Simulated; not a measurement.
Reaction (redistribution): `CCB(Cl)Br` + `[Cl][GeH2][Cl]` → `CCB(Cl)Cl` + `[Cl][GeH2][Br]`

Gas-phase electronic energies from the program, PBE0-D4/def2-TZVP geometries. CBS: MP2 limit from def2 TZ/QZ plus the TZ coupled-cluster correction, frozen cores. This one scheme is used for every species. Functionals use def2-TZVPP. For Br, Ge outer-core shells are correlated without core-valence functions, which leaves a few kJ/mol of doubt a bond. Scalar relativity is left out up to krypton. One conformer a species, not always the lowest.

Q: Is it downhill or uphill in electronic energy at CCSD(T)/CBS, and by how much? (An estimate is asked.)

A: the program gave: Downhill: ΔE = -3.6 kcal/mol.

Q: What do these levels give: r2SCANh-D4, r2SCAN0-D4, ωB97X-V, ωB97M-V, PBE-QIDH, PBE0, r2SCAN0, RPA@PBE/def2-TZVPP, HF/def2-SVP, MP2/def2-SVP, HF/def2-TZVPP, MP2/CBS(def2)? (Best estimate.)

A: Computed: r2SCANh-D4 -4.4, r2SCAN0-D4 -4.5, ωB97X-V -4.3, ωB97M-V -4.4, PBE-QIDH -4.2, PBE0 -4.6, r2SCAN0 -4.5, RPA@PBE/def2-TZVPP -3.4, HF/def2-SVP -5.4, MP2/def2-SVP -5.4, HF/def2-TZVPP -4.7, MP2/CBS(def2) -3.4 kcal/mol.

Largest T1 diagnostic among the species: 0.010.

Leaving LDA and LC-ωPBE aside and taking each functional with its dispersion term where it has one, the values, not all of them listed here, spread over 0.5 kcal/mol, from BHLYP-D4 to B97M-V. At CCSD(T), def2-SVP lies −1.9 kcal/mol from the extrapolated value and def2-TZVPP −0.1 kcal/mol. In def2-TZVPP, CCSD(T) changes the Hartree–Fock value by +1.0 kcal/mol (the triples alone add +0.1 kcal/mol) and MP2 changes it by +1.2 kcal/mol.

Wall-clock times of runs on species here (5 to 10 atoms): LC-wPBE/def2-TZVPP single point, 2.5 s on 4 threads; r2SCANh-D4/def2-TZVPP single point (4 runs), 3.8 to 7 s each on 2 to 4 threads; B97M-V/def2-TZVPP single point (4 runs), 6 to 11 s each on 2 to 4 threads; PBE0-D4/def2-TZVP vibrational analysis (4 runs), 29 s to 2.9 min each on 2 to 4 threads. The processor was Arm Neoverse V1 (where recorded). Some hosts were shared, and the program was a development build.
